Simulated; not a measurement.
Basis-set extrapolation for CH4ClO2Si (`[CH2][Si](O)(O)Cl`) radical (PBE0-D4/def2-TZVP geometry, frozen core). Multiplicity 2, UHF reference.

```csv
,def2-TZVPP,def2-QZVPP
HF,-938.607677,-938.639048
MP2 correlation,-0.921840,-1.001146
CCSD(T) correlation,-0.996532,not run
```

Energies in hartree. Use E(X) = E(∞) + A·exp(−7.88·√X) for Hartree–Fock and E(X) = E(∞) + B·X^(−2.97) for correlation, with X = 3 and 4, and add CCSD(T) minus MP2 of the smaller set to the MP2 limit.

Problem. What is the CCSD(T) energy at the basis-set limit?

Solution. HF limit: -938.639048 + (-0.031371) × 0.13774 = -938.64337. MP2 limit: -1.001146 + (-0.079306) × 0.74074 = -1.05989. Higher-order term: -0.996532 − (-0.921840) = -0.07469. Total: -939.77795 hartree, 456.2 kJ/mol below CCSD(T)/def2-TZVPP.

Wall-clock times of runs on this molecule (9 atoms): MP2/def2-QZVPP single point, 3.1 s; PBE0-D4/def2-TZVP relaxation, 20 s. They ran on one NVIDIA H100 GPU, with 2 threads of AMD EPYC 7R13. The hosts and some GPUs were shared, and the program was a development build.
